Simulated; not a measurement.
Reactions of `O=C=[N][SnH3]`.

Program: an electronic-structure code. Geometries: PBE0-D4/def2-TZVP. ΔE: electronic, gas phase. CCSD(T)/CBS is the MP2 limit (def2-TZVPP, def2-QZVPP) plus CCSD(T) − MP2 in def2-TZVPP, frozen cores. This one scheme is used for every species, atoms too. DFT in def2-TZVPP. Open shells (•) are unrestricted, without spin–orbit coupling. Spin–orbit coupling would lower the free atoms: a little for Cl. Elements past krypton have def2 core potentials. Bonds to I, Sn are less sure, by a few kJ/mol each and by 10 to 20 or more in all where they break to atoms, as the def2 sets lack core-valence functions. One conformer a species, not always the lowest.

```csv
reaction,ωB97M-V (kJ/mol),HF/CBS(def2) (kJ/mol),CCSD(T)/CBS(def2) (kJ/mol)
`O=C=[N][SnH3]` + `[SiH3]`• → `O=C=[N][SnH2]`• + SiH₄,-80,-68,-69
`O=C=[N][SnH3]` + `FC(F)F` → `F[C](F)(F)[SnH3]` + `N=C=O`,87,127,95
`O=C=[N][SnH3]` + HI → `[SnH3][I]` + `N=C=O`,-66,-62,-68
`O=C=[N][SnH3]` + HCl → `[Cl][SnH3]` + `N=C=O`,-46,-44,-42
`O=C=[N][SnH3]` + `OCS` → `SC[O][SnH3]` + `N=C=O`,11,35,10
`O=C=[N][SnH3]` + Cl• → `O=C=[N][SnH2]`• + HCl,-121,-71,-113
```

Largest T1 diagnostic: 0.018, for `N=C=O`.

Wall-clock times of runs on species here (2 to 10 atoms): PBE0-D4/def2-TZVPP single point (13 runs), 0.2 to 2.9 s each; PBE0-D4/def2-TZVP vibrational analysis (12 runs), 1.5 s to 1.8 min each. They ran on 2 to 4 threads of various AMD EPYC, Arm Neoverse and Intel Xeon processors (where recorded). Some hosts were shared, so the times are rough. The program was a development build.
